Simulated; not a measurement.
RuCp(cyclohexadienyl) (C11H12Ru). Total charge 0; triplet. Geometry PBE-D4/def2-SVP; atoms count from 1.

Cartesian coordinates in Å:
```
Ru 0.0016 0.1244 -0.1482
C 1.3359 1.5772 -1.4606
C 0.2699 2.3566 -0.9071
C -0.9607 1.7180 -1.2883
C -0.6317 0.6063 -2.1760
C 0.7984 0.5737 -2.3293
H 2.4057 1.7635 -1.2969
H 0.3775 3.2179 -0.2372
H -1.9711 2.0871 -1.0694
H -1.3526 -0.0008 -2.7388
H 1.3752 -0.1441 -2.9245
C -1.4648 -1.4158 1.2580
C -0.9408 -0.0625 1.7560
C 0.4293 0.0130 2.1676
C 1.3593 -0.8305 1.4771
C 0.9484 -1.9094 0.6309
C -0.4324 -1.9257 0.2428
H -2.4602 -1.3026 0.7851
H -1.5908 -2.1399 2.1064
H -1.6679 0.6510 2.1774
H 0.8000 0.8575 2.7668
H 2.4370 -0.6636 1.6333
H 1.7034 -2.4941 0.0854
H -0.7686 -2.6573 -0.5104
```

In the def2 sets Ru takes a core potential; there is no spin–orbit coupling. Single mean-field runs in def2-TZVP are fitted with def2-universal-jkfit. At PBE0-D4/def2-TZVP a singlet of charge 0 lies 2.44 eV below the triplet, each at its own geometry.

**Question.** Estimate the Mulliken populations from the PBE0/def2-TZVP orbitals of the program.

**Answer.** 
| atom | charge (e) | spin (α − β) | d electrons |
| --- | --- | --- | --- |
| Ru1 | 0.40 | 1.34 | 6.60 |
| C2 | -0.14 | -0.07 | – |
| C3 | -0.17 | 0.19 | – |
| C4 | -0.21 | -0.03 | – |
| C5 | -0.21 | -0.04 | – |
| C6 | -0.17 | 0.19 | – |
| H7 | 0.13 | 0.00 | – |
| H8 | 0.13 | -0.01 | – |
| H9 | 0.14 | 0.00 | – |
| H10 | 0.14 | 0.00 | – |
| H11 | 0.13 | -0.01 | – |
| C12 | -0.15 | 0.00 | – |
| C13 | -0.12 | -0.03 | – |
| C14 | -0.27 | 0.27 | – |
| C15 | -0.04 | -0.09 | – |
| C16 | -0.27 | 0.28 | – |
| C17 | -0.12 | -0.03 | – |
| H18 | 0.12 | 0.00 | – |
| H19 | 0.10 | 0.06 | – |
| H20 | 0.11 | 0.00 | – |
| H21 | 0.12 | -0.02 | – |
| H22 | 0.11 | 0.00 | – |
| H23 | 0.12 | -0.02 | – |
| H24 | 0.11 | 0.00 | – |
Mulliken values and Mayer orders depend strongly on the basis.

**Question.** Where does the spin sit?

**Answer.** Summed by element: Ru 1.34, C 0.65, H 0.01, of 2 unpaired in all. Largest on single atoms: Ru1 1.34, C16 0.28, C14 0.27.

**Question.** And the Mayer bond orders between bonded heavy atoms (over 0.3)?

**Answer.** Ru1–C2 0.33 (2.37 Å); Ru1–C4 0.46 (2.18 Å); Ru1–C5 0.46 (2.18 Å); Ru1–C13 0.63 (2.13 Å); Ru1–C14 0.36 (2.36 Å); Ru1–C15 0.36 (2.32 Å); Ru1–C16 0.35 (2.37 Å); Ru1–C17 0.64 (2.13 Å); C2–C3 1.26 (1.43 Å); C2–C6 1.26 (1.43 Å); C3–C4 1.25 (1.44 Å); C4–C5 1.19 (1.46 Å); C5–C6 1.25 (1.44 Å); C12–C13 0.98 (1.53 Å); C12–C17 0.98 (1.54 Å); C13–C14 1.25 (1.43 Å); C14–C15 1.20 (1.43 Å); C15–C16 1.21 (1.43 Å); C16–C17 1.24 (1.43 Å).
